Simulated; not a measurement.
A set of 12 reactions (hydrolysis), with CCSD(T)/CBS values in kJ/mol:

```json
{"reaction": "`O[Si]1([SnH3])CO1` + H₂O → `O[Si]1(O)CO1` + `[SnH4]`", "ΔE": "-84.4"}
{"reaction": "`F[CH2][AlH][O][SiH3]` + H₂O → `[OH][AlH][CH2]F` + `O[SiH3]`", "ΔE": "25.1"}
{"reaction": "`N=C(N)N` + H₂O → `N=C(N)O` + NH₃", "ΔE": "9.4"}
{"reaction": "`[CH3][InH][CH2][SiH3]` + H₂O → `[OH][InH][CH2][SiH3]` + CH₄", "ΔE": "-66.9"}
{"reaction": "`N=C[SiH2]F` + H₂O → `N=C[SiH2]O` + H–F", "ΔE": "32.3"}
{"reaction": "`C=CCCF` + H₂O → `C=CCCO` + H–F", "ΔE": "4.3"}
{"reaction": "`Cl[Si](Cl)(Cl)Br` + H₂O → `O[Si](Cl)(Cl)Cl` + HBr", "ΔE": "-18.4"}
{"reaction": "`[SiH3][Si]1(Cl)CN1` + H₂O → `O[Si]1(Cl)CN1` + SiH₄", "ΔE": "-91.6"}
{"reaction": "`[NH2][AlH][SiH2]O` + H₂O → `[OH][AlH][SiH2]O` + NH₃", "ΔE": "-38.3"}
{"reaction": "`NC1=CS1` + H₂O → `OC1=CS1` + NH₃", "ΔE": "40.4"}
{"reaction": "`N[Si](N)(O)O` + H₂O → `N[Si](O)(O)O` + NH₃", "ΔE": "-46.9"}
{"reaction": "`[CH3][GaH][F]` + H₂O → `[OH][GaH][F]` + CH₄", "ΔE": "-64.9"}
```

Isolated molecules relaxed with PBE0-D4/def2-TZVP; ΔE leaves out vibrations. CCSD(T)/CBS is the MP2 limit (def2-TZVPP, def2-QZVPP) plus CCSD(T) − MP2 in def2-TZVPP, frozen cores. This one scheme is used for every species. DFT in def2-TZVPP. B3LYP here is the variant with VWN-RPA as its local correlation; programs differ in this. def2 core potentials past Kr. For Br, Ga, In, Sn outer-core shells are correlated without core-valence functions, which leaves a few kJ/mol of doubt a bond. Scalar relativity is left out up to krypton. One conformer a species, not always the lowest.

Give the mean, mean absolute and largest difference (level minus CCSD(T)/CBS, kJ/mol) for: ωB97X-V, ωB97M-V, PBE, PBE0, B3LYP, HF/def2-TZVPP, MP2/def2-TZVPP, SCS-MP2/def2-TZVPP, CCSD/def2-TZVPP, CCSD(T)/def2-TZVPP, HF/def2-QZVPP, SCS-MP2/def2-QZVPP, MP2/CBS(def2), CCSD/CBS(def2). (Estimate.)

The calculation gave: 
```tsv
level	mean	mean absolute	largest
ωB97X-V	-3.8	4.8	-9.8
ωB97M-V	-3.6	4.3	-11.2
PBE	0.4	5.5	16.1
PBE0	0.0	3.0	8.7
B3LYP	-4.9	7.8	-12.6
HF/def2-TZVPP	-9.7	13.8	-38.8
MP2/def2-TZVPP	-2.9	3.7	-8.3
SCS-MP2/def2-TZVPP	-4.9	5.1	-14.5
CCSD/def2-TZVPP	-4.1	5.2	-14.4
CCSD(T)/def2-TZVPP	-3.5	4.1	-10.0
HF/def2-QZVPP	-9.5	14.2	-39.0
SCS-MP2/def2-QZVPP	-3.0	3.5	-10.8
MP2/CBS(def2)	0.7	2.8	8.0
CCSD/CBS(def2)	-0.5	1.5	-4.4
```

The largest T1 diagnostic in the set is 0.015, for `[OH][InH][CH2][SiH3]` (customary mark 0.02).

CCSD(T)/CBS is a level of theory with its own doubt, and the functionals carry their triple-zeta basis error, so these figures describe this set and don't rank the functionals.

Wall-clock times of runs on species here (2 to 13 atoms): PBE0-D4/def2-TZVPP single point (32 runs), 0.15 to 6 s each; B97M-V/def2-TZVPP single point (27 runs), 0.45 to 14 s each; wB97X-V/def2-TZVPP single point (32 runs), 0.4 to 13 s each; MP2/def2-QZVPP single point (25 runs), 4.3 to 35 s each; PBE0-D4/def2-TZVP relaxation (32 runs), 0.76 s to 2.1 min each; PBE0-D4/def2-TZVP vibrational analysis (27 runs), 0.8 s to 3 min each. They ran on 2 to 4 threads of various AMD EPYC, Arm Neoverse and Intel Xeon processors (where recorded). Some hosts were shared, so the times are rough. The program was a development build.
